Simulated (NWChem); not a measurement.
Molecule: C4H6O; SMILES CC1=COC1

```xyz
11

C     -0.0004    -1.9650     0.0000
C     -0.0479    -0.4788     0.0000
C     -0.9679     0.4971     0.0000
O     -0.1240     1.6060     0.0000
C      0.9851     0.6337     0.0000
H      0.5218    -2.3600     0.8826
H      0.5218    -2.3600    -0.8826
H     -1.0125    -2.3843     0.0000
H     -2.0461     0.6218     0.0000
H      1.5967     0.7564    -0.8999
H      1.5967     0.7564     0.8999
```
Atoms are numbered in this order, from 1.

Results from NWChem. Medium grid unless said otherwise, to which SCAN and Minnesota functionals are sensitive. All runs use the structure optimised with B3LYP/6-31G* (spherical d).

Q: Estimate the computed values for r2SCAN/def2-SVP. Quantities: highest occupied level (eV); orbital gap (eV); dipole (D).

A: 
| Property | Value |
|---|---|
| highest occupied level (eV) | -5.13 |
| orbital gap (eV) | 5.18 |
| dipole (D) | 1.72 |
